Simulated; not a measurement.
The gradient vanishes at this geometry of [TeH2(CH3)]+.

```xyz
7

Te     0.3191     0.0000    -1.0502
C     -0.2877     0.0000     1.0310
H     -1.3818     0.0000     0.9526
H      0.1122    -0.9241     1.4553
H      0.1122     0.9241     1.4553
H     -0.7646     0.0000    -2.2926
H      1.8905     0.0000    -1.5513
```
Charge +1, spin multiplicity 1.

Minimum or saddle, according to PBE/def2-TZVP with def2 ECPs, restricted as run?

First-order saddle, 947i cm⁻¹. Modes (cm⁻¹): 947i, 41, 362, 456, 757, 880 (the lowest ones). The lowest imaginary mode moves mainly H6, H7. Stepping along it and relaxing lowers the energy by 42.7 kcal/mol: the bonds are kept, in a shape that is pyramidal, angles summing to 280° (that point against this one: sorted bond angles differing by up to 29°; H–C–Te–H torsions 45/75/76/166° against 0/61/119/180°), and the point group is then Cs (minimum).
